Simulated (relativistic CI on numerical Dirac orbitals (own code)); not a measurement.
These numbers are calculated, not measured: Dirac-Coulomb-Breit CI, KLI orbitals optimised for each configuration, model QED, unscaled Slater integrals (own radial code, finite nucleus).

Configurations in the expansion (outside the closed core [Ar]): 3d10.4s2, 3d10.4s.4p, 3d10.4p2, 3d10.4s.4d, 3d10.4s.4f, 3d10.4d2, 3d10.4p.4d, 3d10.4f2, 3d10.4p.4f, 3d10.4d.4f, 3d10.4s.5s, 3d10.4s.5p, 3d10.4s.5d, 3d10.4s.5f, 3d10.4s.5g, 3d10.4s.6s, 3d10.4s.6p, 3d10.4s.6d, 3d10.4s.6f, 3d9.4s2.4p, 3d10.4s.7s, 3d9.4s2.4d, 3d9.4s2.4f, 3d9.4s2.5s, 3d9.4s2.5p, 3d9.4s2.5d. Double excitations out of closed p, d and f shells are left out; levels of such configurations are missing from the list, as are those of other unlisted configurations, and high levels can miss mixing partners. These lack a partner that the ground configuration has and come out too high: 3d9.4s2.4p, 3d9.4s2.4d, 3d9.4s2.4f, 3d9.4s2.5s, 3d9.4s2.5p.

At this charge energies of transitions that change n are usually good to better than 1 %, and those within a shell (Δn = 0) to a few per cent.

Outline of the computed level scheme of Rn LVII. Lowest level of each configuration: 3d10.4s2 1S_0 at 0.00 eV; 3d10.4s.4p 3P°_0 at 114.60 eV; 3d10.4p2 3P_0 at 261.85 eV; 3d10.4s.4d 3D_1 at 539.15 eV; 3d10.4p.4d 3F°_2 at 659.72 eV; 3d10.4s.4f 3F°_2 at 795.32 eV; 3d10.4p.4f 3G_3 at 922.10 eV; 3d10.4d2 3F_2 at 1087.25 eV.

Some strong electric-dipole decays among the lowest 45 levels: 3d10.4d2 3P_0 → 3d10.4p.4d 3D°_1 (4.9e+12 s⁻¹); 3d10.4p.4d 3D°_1 → 3d10.4p2 3P_0 (3.4e+12 s⁻¹); 3d10.4p2 1S_0 → 3d10.4s.4p 1P°_1 (3.2e+12 s⁻¹); 3d10.4s.4d 3D_2 → 3d10.4s.4p 3P°_1 (3.1e+12 s⁻¹); 3d10.4d2 3F_2 → 3d10.4p.4d 3D°_1 (2.5e+12 s⁻¹); 3d10.4d2 3P_1 → 3d10.4p.4d 3P°_2 (2.5e+12 s⁻¹); 3d10.4d2 3F_2 → 3d10.4p.4d 3F°_2 (2.5e+12 s⁻¹); 3d10.4p.4d 3F°_3 → 3d10.4s.4d 3D_2 (2.3e+12 s⁻¹).

LS names give the leading component of a level, which can be under half, so a name can repeat, a term be missing and a line seem to break the LS rules.

Run time: the run behind this took 1.1 s of wall time on one thread of AMD EPYC 9R45 (Zen 5). The host was shared, so the time is rough.
